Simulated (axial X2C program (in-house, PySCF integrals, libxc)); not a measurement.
**Bond lengths and stretching modes, held linear, of BrPBr⁺**

Computed with an axial X2C code built on PySCF integrals: two-component X2C with atomic mean-field Coulomb and Gaunt terms, Gaussian nuclei, basis Br dyall-av3z, P dyall-v3z with contracted cores. Spin-free rows use the one-electron spin-free X2C Hamiltonian.

Masses Br 78.918, P 30.974, Br 78.918 u. States: 2c Ω = 0 (all partner blocks equally filled); spin-free M_S = 0, Λ = 0 (closed shell).

PBE, spin-free: energies above the lowest point

| r(Br–P) (Å) | r(P–Br) (Å) | E (meV) |
| --- | --- | --- |
| 2.1577 | 2.1577 | 125.46 |
| 2.1577 | 2.2130 | 62.61 |
| 2.1577 | 2.2683 | 40.91 |
| 2.2130 | 2.1577 | 62.61 |
| 2.2130 | 2.2130 | 11.27 |
| 2.2130 | 2.2683 | 0.47 |
| 2.2130 | 2.3237 | 21.61 |
| 2.2683 | 2.1577 | 40.91 |
| 2.2683 | 2.2130 | 0.47 |
| 2.2683 | 2.2683 | 0.00 |
| 2.3237 | 2.2130 | 21.61 |
| 2.3237 | 2.3237 | 70.98 |

Question: Fit a quadratic surface with cubic terms in each bond: where is the minimum, and what are the two stretching wavenumbers?

Answer: At PBE, spin-free: bonds 2.248 and 2.248 Å; harmonic stretches 225.6 and 410.9 cm⁻¹; force constants 1.83, 1.83 and coupling 0.54 mdyn/Å.

The other levels and Hamiltonians give:

```csv
Hamiltonian,level,r(Br–P) (Å),r(P–Br) (Å),lower stretch (cm⁻¹),upper stretch (cm⁻¹)
2c,PBE0,2.213,2.213,239.7,438.0
2c,HF,2.196,2.196,253.8,414.5
2c,PBE,2.249,2.249,225.1,408.4
2c,MP2,2.223,2.223,231.7,442.5
spin-free,PBE0,2.212,2.212,240.3,440.8
spin-free,HF,2.195,2.195,254.6,419.0
spin-free,MP2,2.223,2.223,231.7,443.0
```

Each state is one determinant, the lowest of a limited PBE0 search; the stretches come from a fit to these few points and carry an uncertainty of a few per cent. Other orders of the atoms were not compared. MP2 freezes inner shells (threshold -2 hartree). The molecule was held linear; bending was not examined, so a bent shape may lie lower.

Run times: 8 timed runs behind this (inputs of 3 atoms) took 3.4 s of wall time each, on one thread of AMD EPYC 9R45 (Zen 5). The hosts were shared with other jobs.
